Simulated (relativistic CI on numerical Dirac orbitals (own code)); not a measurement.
# What each ingredient does to the levels of Ds⁴⁶⁺

Base calculation: Dirac-Coulomb-Breit CI, KLI orbitals optimised for each configuration, model QED (radiative potential, 1s self-energy scaled to tabulated hydrogen-like ionisation energies), unscaled Slater integrals.

Configuration list (outside the closed core [Kr] 4d10): 4f14.5s2.5p2, 4f14.5s.5p3, 4f14.5s2.5p.5d, 4f14.5p4, 4f14.5s2.5d2, 4f14.5s2.5p.5f, 4f14.5s.5p2.5d, 4f14.5s2.5p.5g, 4f14.5s2.5f2, 4f14.5s.5p2.5f, 4f14.5p2.5d2, 4f12.5s2.5p4, 4f14.5s2.5d.5f, 4f14.5s.5p2.5g, 4f14.5s2.5p.6s, 4f14.5p3.5d, 4f14.5s.5p.5d2, 4f13.5s2.5p3, 4f14.5s2.5g2, 4f14.5s2.5d.6s, 4f13.5s.5p4, 4f14.5p2.5f2, 4f14.5s2.5d.5g, 4f14.5s2.5p.6p, 4f14.5p3.5f, 4f14.5s.5p.5d.5f, 4f14.5s2.5f.6s, 4f14.5p3.6s, 4f14.5s.5p.5d.6s, 4f13.5s.5p3.5d, 4f13.5s2.5p.5d2, 4f14.5p2.5g2, 4f14.5s.5p2.6s, 4f14.5s2.5p.6d, 4f13.5s2.5p2.5d, 4f14.5s2.5f.5g. Levels of other configurations are missing.

Variants: (1) valence Slater integrals scaled by 0.9; (2) QED terms removed. Shifts of the energy above 4f14.5s2.5p2 3P_0, in eV, for the lowest level and the first level of each name with at least 55 % of one term (blank where a level changes its place among those of its configuration and J or its character, or is not in the variant):

```tsv
Level	Base	Δ(1)	Δ(2)
4f14.5s2.5p2 3P_0	0.000	0.000	0.000
4f14.5s2.5p2 3P_1	234.631	+0.507	+0.044
4f14.5s2.5p2 1D_2	238.115	+0.182	+0.045
4f14.5s2.5p.5d 3F°_2	397.991	+0.932	+0.543
4f14.5s2.5p2 3P_2	475.621	+0.548	+0.098
4f14.5s2.5p2 1S_0	483.626	-0.219	+0.101
4f14.5s.5p3 3D°_3	580.731	+0.911	+1.707
4f14.5s.5p3 3P°_0	585.240	+0.518	+1.692
4f14.5s.5p3 1D°_2	593.487	-0.203	+1.676
4f14.5s2.5p.5f 3G_3	644.126	+0.712	+0.544
4f14.5s2.5p.5d 3P°_0	647.085	+0.003	+0.629
4f14.5s2.5p.5d 3P°_1	647.468	+0.039	+0.623
4f14.5s2.5p.5d 3F°_4	677.546	+1.150	+0.524
4f14.5s2.5p.5d 3D°_3	693.629	-0.529	+0.542
4f14.5s2.5p.5d 1P°_1	696.029	-0.694	+0.538
4f14.5p4 3P_2	700.994	+1.057	+3.263
4f14.5p4 1S_0	708.203	+0.447	+3.260
4f13.5s2.5p3 3D_1	715.816	+0.617	-0.854
4f14.5s.5p2.5d 5D_0	732.335	+2.026	+2.234
4f14.5s2.5p.6s 3P°_0	764.479	+0.130	-0.592
4f14.5s2.5p.6s 3P°_1	765.375	+0.039	-0.591
```

At this charge energies of transitions that change n are usually good to better than 1 %, and those within a shell (Δn = 0) to a few per cent.

Ionisation energy from the two ground configurations alone: base 2126.83 eV; QED terms removed 2127.28 eV.

LS names give the leading component of a level, which can be under half, so a name can repeat, a term be missing and a line seem to break the LS rules.

Run times: 3 timed runs behind this took 2.4 to 3.1 s of wall time each, on one thread (processor not recorded).
